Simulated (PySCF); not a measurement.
A PySCF script (with the pyscf-properties extension) for the NMR shieldings of `C(=C)(C)CB(C)C`, C6H13B, on a GFN2-xTB geometry:

```python
import basis_set_exchange as bse
import numpy as np
from pyscf import gto, dft
from pyscf.prop import nmr

atoms = """
C     1.966216   -0.354891   -1.461530
C     1.448885    0.058751   -0.315360
C     2.010444   -0.359066    1.009911
C     0.246171    0.953443   -0.250302
B    -1.150397    0.240703    0.004485
C    -2.408006    1.140579    0.321877
C    -1.297488   -1.327506   -0.031521
H     1.559270   -0.049260   -2.411179
H     2.815766   -1.016099   -1.501141
H     2.343990    0.513786    1.571037
H     2.853775   -1.033294    0.885025
H     1.243470   -0.857034    1.600923
H     0.411505    1.723684    0.508918
H     0.150522    1.489741   -1.199977
H    -2.591295    1.122385    1.396958
H    -2.285883    2.184693    0.042915
H    -3.320272    0.772223   -0.142825
H    -0.519567   -1.818443   -0.611858
H    -2.264707   -1.657905   -0.404357
H    -1.217546   -1.715813    0.984965
"""
names = dict.fromkeys(["C", "B", "H"], "pcSseg-1")
basis = {el: gto.basis.parse(bse.get_basis(n, elements=[el], fmt="nwchem")) for el, n in names.items()}
mol = gto.M(atom=atoms, basis=basis, charge=0, verbose=0)
mf = dft.RKS(mol, xc="PBE0")
mf.grids.level = 2
mf.grids.alignment = dft.numint.BLKSIZE   # the property module wants whole blocks of grid points
mf.conv_tol = 1e-9
mf.kernel()

calc = nmr.RKS(mf)   # GIAO
C = mf.mo_coeff
Co = C[:, mf.mo_occ > 0]
resp = mf.gen_response(singlet=True, hermi=2)
def vind(x):   # induced exchange potential for any number of trial vectors
    d = np.einsum("pi,xij,qj->xpq", C, 2 * x.reshape(-1, C.shape[1], Co.shape[1]), Co, optimize=True)
    return np.einsum("xpq,pi,qj->xij", resp(d - d.transpose(0, 2, 1)), C, Co, optimize=True).ravel()
mo1, _ = nmr.rhf.solve_mo1(calc, with_cphf=vind)
sigma = calc.kernel(mo1)
for i, s in enumerate(sigma):   # ppm
    w = np.linalg.eigvalsh((s + s.T) / 2)
    print("%2d %-2s iso %8.1f  s11 %8.1f  s22 %8.1f  s33 %8.1f" % (i, mol.atom_pure_symbol(i), w.mean(), *w))
```

**Question.** What are the results?

**Answer.** 
```
 0 C  iso     72.1  s11    -29.6  s22    103.5  s33    142.4
 1 C  iso     30.7  s11    -93.5  s22     22.0  s33    163.7
 2 C  iso    158.9  s11    141.9  s22    148.5  s33    186.5
 3 C  iso    139.4  s11    118.3  s22    134.7  s33    165.1
 4 B  iso     10.1  s11    -49.9  s22    -39.5  s33    119.6
 5 C  iso    171.6  s11    151.5  s22    175.0  s33    188.3
 6 C  iso    175.4  s11    153.8  s22    182.1  s33    190.2
 7 H  iso     26.9  s11     23.6  s22     25.7  s33     31.6
 8 H  iso     26.6  s11     23.5  s22     25.6  s33     30.6
 9 H  iso     30.0  s11     26.3  s22     28.2  s33     35.5
10 H  iso     29.9  s11     26.3  s22     28.2  s33     35.1
11 H  iso     30.1  s11     26.0  s22     30.4  s33     34.0
12 H  iso     29.4  s11     25.5  s22     30.1  s33     32.7
13 H  iso     29.4  s11     24.7  s22     30.3  s33     33.3
14 H  iso     31.1  s11     27.9  s22     29.0  s33     36.5
15 H  iso     30.7  s11     27.0  s22     30.2  s33     35.1
16 H  iso     30.7  s11     26.7  s22     29.5  s33     35.8
17 H  iso     30.1  s11     25.2  s22     30.6  s33     34.6
18 H  iso     30.8  s11     26.7  s22     29.4  s33     36.4
19 H  iso     31.3  s11     27.0  s22     30.3  s33     36.7
```

These numbers come from an equivalent density-fitted implementation of the same equations, which agrees with the script to about 0.01 ppm for H and up to a few tenths of a ppm for heavy atoms, so last digits may differ.

Size and cost of the density-fitted run: 184 basis functions, 20 s wall time on 1 thread of an Arm Neoverse V2, shared host.
